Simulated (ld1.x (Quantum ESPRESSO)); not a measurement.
Scattering properties, ultrasoft potential for praseodymium (Pr)

praseodymium (Pr), ultrasoft, made with ld1.x (Quantum ESPRESSO) 7.5 (PBEsol, non-relativistic). Core [Kr] 4d10, reference 4f3 5s2 5p6 5d0 6s2 6p0. Waves: 5s (bound): rcut 2.05, rcutus 2.45 bohr; 6s (bound): rcut 2.05, rcutus 2.45 bohr; 5p (bound): rcut 2.35, rcutus 2.95 bohr; 6p (bound, empty): rcut 2.35, rcutus 2.95 bohr; 5d (bound, empty): rcut 3.75, rcutus 4.00 bohr; 5d channel at 2.4 Ry: rcut 3.75, rcutus 4.00 bohr; 4f (bound): rcut 1.25, rcutus 1.40 bohr; 4f channel at 4.7 Ry: rcut 1.25, rcutus 1.40 bohr. Local part: all-electron potential smoothed inside 3.00 bohr (lloc = -1). Core correction: none. Augmentation charge: PSQ, radius 1.15 bohr.

The phase is arctan(r·u′/u) with u = r·R(r), unwrapped; energies in Ry, scanned from -5 to 5 Ry. A pole is an energy at which the radial function vanishes at the test radius. The pseudo phase is shifted by a multiple of π to meet the all-electron one at the reference energy, and phase errors are pseudo minus all-electron; the curves can meet again beyond the range given. Levels narrower than the energy grid can be missing from the lists of poles.

```
channel  radius (bohr)  reference energy (Ry)  poles, all-electron      poles, pseudo  unbroken range about the reference energy with phases within 0.05 rad  phase error 1 Ry above the reference energy (rad)
      p           4.33                  -0.10    -1.54, 1.10, 4.60  -1.54, 0.67, 2.37                                                            -3.6 to 0.2                                             -0.375
      d           4.33                  -0.19          -0.01, 2.25        -0.00, 2.25                                                              below 0.8                                             +0.052
      f           4.33                  -0.30    -0.28, 1.53, 4.12  -0.28, 1.56, 4.12                                                              below 0.6                                             +0.056
```

The ghost test of this file was not conclusive. Its overlap operator is not positive definite in a basis up to 400 Ry (lowest eigenvalue s -0.13, p -1.02), so the file is unfit for use: the generalised eigenproblem breaks down once the basis is large enough, and its test numbers describe a broken file.

Phases in the f channel:

| E (Ry) | all-electron | pseudo |
| --- | --- | --- |
| -5.00 | 1.470 | 1.470 |
| -4.48 | 1.465 | 1.465 |
| -3.96 | 1.458 | 1.458 |
| -3.44 | 1.451 | 1.451 |
| -2.92 | 1.441 | 1.441 |
| -2.40 | 1.429 | 1.429 |
| -1.88 | 1.413 | 1.413 |
| -1.36 | 1.391 | 1.391 |
| -0.84 | 1.353 | 1.353 |
| -0.32 | 1.128 | 1.129 |
| 0.20 | -2.027 | -2.024 |
| 0.72 | -3.582 | -3.528 |
| 1.24 | -4.595 | -4.584 |
| 1.76 | -4.781 | -4.770 |
| 2.28 | -5.015 | -4.982 |
| 2.80 | -7.178 | -7.054 |
| 3.32 | -7.717 | -7.711 |
| 3.84 | -7.820 | -7.819 |
| 4.36 | -7.881 | -7.880 |
| 4.88 | -7.946 | -7.946 |

The calculation behind this needed 2.3 s of wall time on one thread (processor not recorded).
